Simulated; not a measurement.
A set of 12 reactions (β-hydride elimination), with CCSD(T)/CBS values in kJ/mol:

```tsv
reaction	ΔE
`CCO[Si](C)(F)Cl` → `C[SiH](F)Cl` + `CC=O`	208.1
`CC[Si](F)(F)F` → `F[SiH](F)F` + `C=C`	152.3
`C[CH2][Al]([F])[Br]` → `[F][AlH][Br]` + `C=C`	141.4
`CCOBS` → `BS` + `CC=O`	209.4
`CCBC(=O)O` → `BC(=O)O` + `C=C`	155.3
`C[O][Ge]([F])([F])[O]C` → `C[O][GeH]([F])[F]` + `C=O`	138.7
`C[O][GeH]([SH])[Cl]` → `[SH][GeH2][Cl]` + `C=O`	149.8
`COB(F)S` → `FBS` + `C=O`	238.1
`C[N](C)[Sn]([F])([F])[F]` → `[F][SnH]([F])[F]` + `C=NC`	115.9
`CC[O][Ge]([O]C)([O]C)[O]CC` → `CC[O][GeH]([O]C)[O]C` + `CC=O`	131.8
`CO[Si]1(Cl)CO1` → `Cl[SiH]1CO1` + `C=O`	213.5
`C[O][Mg][SH]` → `[MgH][SH]` + `C=O`	229.0
```

Isolated molecules relaxed with PBE0-D4/def2-TZVP; ΔE leaves out vibrations. CBS: MP2 limit from def2 TZ/QZ plus the TZ coupled-cluster correction, frozen cores. Small cases extrapolate CCSD(T) itself. Functionals use def2-TZVPP. B3LYP here is the variant with VWN-RPA as its local correlation; programs differ in this. Elements past krypton have def2 core potentials. For Br, Ge, Mg, Sn outer-core shells are correlated without core-valence functions, which leaves a few kJ/mol of doubt a bond. Scalar relativity is left out up to krypton. One conformer a species, not always the lowest.

Give the mean, mean absolute and largest difference (level minus CCSD(T)/CBS, kJ/mol) for: PBE-D4, r2SCAN-D4, B3LYP-D4, ωB97X-V, B2PLYP, r2SCAN, PBE0, B3LYP, HF/def2-TZVPP, MP2/def2-TZVPP, CCSD(T)/def2-TZVPP, HF/def2-QZVPP, MP2/def2-QZVPP, SCS-MP2/def2-QZVPP. (An estimate is asked.)

The calculation gave: 
```tsv
level	mean	mean absolute	largest
PBE-D4	-5.2	11.0	-17.4
r2SCAN-D4	4.0	5.9	14.6
B3LYP-D4	-9.4	9.4	-16.2
ωB97X-V	2.8	5.0	14.9
B2PLYP	-13.3	13.3	-21.3
r2SCAN	1.2	5.7	12.0
PBE0	-1.0	8.1	-15.9
B3LYP	-24.3	24.3	-38.4
HF/def2-TZVPP	-27.7	27.7	-40.6
MP2/def2-TZVPP	5.2	5.2	10.6
CCSD(T)/def2-TZVPP	-4.9	4.9	-15.0
HF/def2-QZVPP	-27.8	27.8	-40.2
MP2/def2-QZVPP	7.9	7.9	11.2
SCS-MP2/def2-QZVPP	-4.6	4.6	-8.9
```

The largest T1 diagnostic in the set is 0.019, for `BC(=O)O` (customary mark 0.02).

CCSD(T)/CBS is a level of theory with its own doubt, and the functionals carry their triple-zeta basis error, so these figures describe this set and don't rank the functionals.

Wall-clock times of runs on species here (4 to 27 atoms): PBE-D4/def2-TZVPP single point (28 runs), 0.4 to 13 s each on 2 to 11 threads, plus one NVIDIA H100 GPU for 5 of the runs; r2SCAN-D4/def2-TZVPP single point (28 runs), 0.75 to 14 s each on 2 to 11 threads, plus one NVIDIA H100 GPU for 5 of the runs; CCSD(T)/def2-QZVPP single point (6 runs), 7 s to 3.1 min each on 2 threads, plus one NVIDIA H100 GPU for 2 of the runs; PBE0-D4/def2-TZVP vibrational analysis (20 runs), 4 s to 3.4 min each on 2 to 4 threads, plus one NVIDIA H100 GPU for 2 of the runs. They ran on various AMD EPYC, Arm Neoverse and Intel Xeon processors (where recorded). Some hosts and some GPUs were shared, and the program was a development build.
